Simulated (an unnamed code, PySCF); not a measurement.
Species: CsBr (charge 0, singlet). 
Coordinates optimised at B3LYP-D3(BJ)/def2-TZVP (unnamed code):
```
Cs
Br 1 3.1374
```
Charge 0, spin multiplicity 1.

Property: vertical triplet-singlet gap (E(triplet) - E(singlet); each state is the SCF solution reached for its spin), in kcal/mol. Correlated levels leave the core frozen; radicals and triplets are spin-unrestricted; no spin-orbit term is included. The frozen core is the preceding noble-gas configuration, with the filled d and f shells of earlier blocks. The outer core of K, Ca and their heavier congeners is not correlated, a term that matters for these elements. Past Kr the def2 sets carry scalar-relativistic core potentials. Basis-set limits of correlation are two-point, X^-3; Hartree-Fock from the larger set.

```tsv
level	program	vertical triplet-singlet gap (kcal/mol)
PBE/def2-TZVPD	unnamed code	101.0
PBE0/def2-TZVPD	unnamed code	101.7
M06-2X/def2-TZVPD	PySCF	102.4
B2PLYP/def2-TZVPD	unnamed code	103.2
MP2/CBS(def2-TZVPPD,def2-QZVPPD)	unnamed code	111.6
CCSD/CBS(def2-TZVPPD,def2-QZVPPD)	unnamed code	108.5
```
